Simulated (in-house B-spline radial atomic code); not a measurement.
Successive ionisation energies of plutonium; each step leads to the configuration of the next row (after the last: [Kr] 4d10 4f6). Dirac energy differences include first-order Breit, QED and recoil terms. NIST's values go from ground level to ground level; the uncertainty of those that are theory runs from under 0.1 % in few-electron ions to several per cent in heavy many-electron ones. Computed with a B-spline radial code for spherical atoms: Dirac-Hartree-Fock, average of the configuration, finite nuclei.

```tsv
ion	configuration	ionisation energy (eV)	tabulated value (eV)	tabulated kind	computed minus tabulated (eV)	highest orbital	largest mean radius (bohr)
Pu23+	[Xe] 4f14 5d3	597.9	605	tabulated theory	-7.1	5d5/2	0.74954
Pu24+	[Xe] 4f14 5d2	628.8	637	tabulated theory	-8.2	5d5/2	0.74262
Pu25+	[Xe] 4f14 5d1	?	?	tabulated theory	?	?	?
Pu26+	[Xe] 4f14	833.6	820	tabulated theory	13.6	5p3/2	0.67924
Pu27+	[Kr] 4d10 4f14 5s2 5p5	867.8	850	tabulated theory	17.8	5p3/2	0.67405
Pu28+	[Kr] 4d10 4f14 5s2 5p4	902.4	890	tabulated theory	12.4	5p3/2	0.66942
Pu29+	[Kr] 4d10 4f14 5s2 5p3	937.3	930	tabulated theory	7.3	5p3/2	0.66489
Pu30+	[Kr] 4d10 4f14 5s2 5p2	?	?	tabulated theory	?	?	?
Pu31+	[Kr] 4d10 4f14 5s2 5p1	1008.1	1070	tabulated theory	-61.9	5p3/2	0.65611
Pu32+	[Kr] 4d10 4f14 5s2	1165.6	1180	tabulated theory	-14.4	5s1/2	0.59023
Pu33+	[Kr] 4d10 4f14 5s1	1206.0	1220	tabulated theory	-14.0	5s1/2	0.58659
Pu34+	[Kr] 4d10 4f14	?	?	tabulated theory	?	?	?
Pu35+	[Kr] 4d10 4f13	1507.0	1420	tabulated theory	87.0	4f7/2	0.33878
Pu36+	[Kr] 4d10 4f12	1574.6	1500	tabulated theory	74.6	4f7/2	0.33665
Pu37+	[Kr] 4d10 4f11	1643.2	1580	tabulated theory	63.2	4f7/2	0.33453
Pu38+	[Kr] 4d10 4f10	1713.0	1660	tabulated theory	53.0	4f7/2	0.33242
Pu39+	[Kr] 4d10 4f9	1783.8	1740	tabulated theory	43.8	4f7/2	0.33032
Pu40+	[Kr] 4d10 4f8	1855.6	1820	tabulated theory	35.6	4f7/2	0.32824
Pu41+	[Kr] 4d10 4f7	1928.5	1890	tabulated theory	38.5	4f7/2	0.32621
```

Fill in the row of Pu25+.

ionisation energy (eV): 660.0; tabulated value (eV): 668; computed minus tabulated (eV): -8.0; highest orbital: 5d5/2; largest mean radius (bohr): 0.73588.

Fill in the row of Pu30+.

ionisation energy (eV): 972.5; tabulated value (eV): 1030; computed minus tabulated (eV): -57.5; highest orbital: 5p3/2; largest mean radius (bohr): 0.66045.

Fill in the row of Pu34+.

ionisation energy (eV): 1440.5; tabulated value (eV): 1340; computed minus tabulated (eV): 100.5; highest orbital: 4f7/2; largest mean radius (bohr): 0.34092.

Where a p, d or f electron is removed, the computed value is a mean over both j, so part of the spin-orbit splitting enters the gap to the tabulated one, beside averaging over terms, missing correlation and the tabulated value's own uncertainty.

Time and hardware: 20 timed runs behind this took 0.59 to 1.2 s of wall time each (median 0.92 s), on one thread (processor not recorded).
